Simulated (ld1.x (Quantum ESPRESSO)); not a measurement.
## Logarithmic derivatives: V (Z = 23), TM

| Quantity | Value |
| --- | --- |
| Element | V (Z = 23) |
| Generator | ld1.x (Quantum ESPRESSO) 7.5 |
| Type | norm-conserving Troullier–Martins (Kleinman–Bylander form) |
| Functional | LDA (PZ) |
| Relativity | scalar-relativistic |
| Frozen core | [Ar] |
| Valence charge | 5 |
| Reference configuration | 3d3 4s2 4p0 |
| Partial waves | 4s (bound): rc 2.45 bohr; 4p (bound, empty): rc 2.60 bohr; 3d (bound): rc 1.02 bohr |
| Local potential | all-electron potential smoothed inside 1.60 bohr (lloc = -1) |
| Core correction | none |

The phase is arctan(r·u′/u) with u = r·R(r), unwrapped; energies in Ry, scanned from -2 to 5 Ry. A pole is an energy at which the radial function vanishes at the test radius. The pseudo phase is shifted by a multiple of π to meet the all-electron one at the reference energy, and phase errors are pseudo minus all-electron; the curves can meet again beyond the range given. Levels narrower than the energy grid can be missing from the lists of poles.

Problem. For each channel, where are the poles, and over which energies does the pseudopotential scatter like the atom?

Solution.

```
channel  radius (bohr)  reference energy (Ry)  poles, all-electron  poles, pseudo  unbroken range about the reference energy with phases within 0.05 rad  phase error 1 Ry above the reference energy (rad)
      s           2.85                  -0.36                 1.39           1.35                                                              below 2.8                                             -0.003
      p           2.85                  -0.11                 2.23     0.90, 3.02                                                              below 0.2                                             -0.343
      d           2.85                  -0.40          -0.24, 3.63    -0.24, 3.73                                                              below 1.4                                             +0.004
```

Note: ghost state, extra bound levels that the all-electron valence spectrum of the same l lacks: s at -34.2 eV. A true bound ghost makes a file unfit for plane-wave use.

Phases in the p channel:

```tsv
E (Ry)	all-electron	pseudo
-2.00	1.304	1.292
-1.52	1.255	1.245
-1.04	1.175	1.166
-0.56	1.017	1.011
-0.08	0.577	0.577
0.40	-0.574	-0.678
0.88	-1.205	-1.539
1.36	-1.414	-4.165
1.84	-1.516	-4.519
2.32	-1.581	-4.626
2.80	-1.635	-4.690
3.28	-1.687	-4.737
3.76	-1.749	-4.780
4.24	-1.843	-4.825
4.72	-2.033	-4.883
```

Run time: the calculation behind this took 1.3 s on one thread (processor not recorded).
